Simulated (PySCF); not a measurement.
Isotope clusters of molecular radical cations, worked from isotope masses and abundances (centroid m/z, relative intensity):

1. 150.0262 (100.0), 151.0278 (10.7), 152.0234 (35.9), 153.0250 (3.6), 154.0213 (1.3)
2. 105.0573 (100.0), 106.0604 (8.0)
3. 197.9874 (100.0), 198.9904 (7.4), 199.9837 (4.8), 200.9868 (0.3)
4. 84.0370 (100.0), 85.0404 (5.5)
5. 267.7529 (34.3), 268.7562 (0.4), 269.7508 (100.0), 270.7542 (1.1), 271.7488 (97.3), 272.7521 (1.1), 273.7467 (31.5), 274.7501 (0.3)

Lines and terms under 0.3 % are left out. Candidates, as SMILES:
A. `[SiH2](OC/C=C/CC)Cl`
B. `FC(F)=C(F)[P@]1(=S)C=CCC1`
C. `FC(Br)(Br)Br`
D. `C1C(C=CC=1)F`
E. `N#C[C@@]12CC=C[C@@H]1C2`

Question: Match clusters and compounds, and give each formula.

Answer: 
1 = A, C5H11ClOSi, monoisotopic mass of the neutral 150.0268 u; relative to that species, one 13C gives 5.4 % at +1, one 29Si gives 5.1 % at +1, one 37Cl gives 32.0 % at +2 and one 30Si gives 3.3 % at +2.
2 = E, C7H7N, monoisotopic mass of the neutral 105.0578 u; relative to that species, one 13C gives 7.6 % at +1 and one 15N gives 0.4 % at +1.
3 = B, C6H6F3PS, monoisotopic mass of the neutral 197.9880 u; relative to that species, one 13C gives 6.5 % at +1, one 33S gives 0.8 % at +1 and one 34S gives 4.5 % at +2.
4 = D, C5H5F, monoisotopic mass of the neutral 84.0375 u; relative to that species, one 13C gives 5.4 % at +1.
5 = C, CBr3F, monoisotopic mass of the neutral 267.7534 u; relative to that species, one 13C gives 1.1 % at +1 and one 81Br gives 291.8 % at +2.

Question: What is the mean mass of the whole cluster 1, and how does it compare with the molar mass?

Answer: 150.678 u over all lines, faint ones too (the ion lacks one electron, 0.0005 u); standard atomic weights give 150.677 g/mol for C5H11ClOSi.

Question: Give the exact less the nominal mass of each, in mDa.

Answer: C5H11ClOSi +26.8, C6H6F3PS -12.0, CBr3F -246.6, C5H5F +37.5, C7H7N +57.8 (neutral, monoisotopic).

Abundances used (%; other tables differ somewhat): 12C 98.93, 13C 1.07; 16O 99.757, 17O 0.038, 18O 0.205; 28Si 92.2297, 29Si 4.6832, 30Si 3.0872; 35Cl 75.78, 37Cl 24.22; 1H 99.9885, 2H 0.0115; 14N 99.632, 15N 0.368; 32S 94.93, 33S 0.76, 34S 4.29, 36S 0.02; 79Br 50.69, 81Br 49.31.

A cluster can't tell isomers apart.

Masses and patterns are calculated from tabulated isotope masses and abundances.

Time and hardware: 5 timed runs behind this (inputs of 5 to 19 atoms) took 17 to 94 s of wall time each (median 40 s), on one thread of Intel Xeon 6975P-C or Intel Xeon at 2.5 GHz (where recorded). Some hosts were shared, so the times are rough.
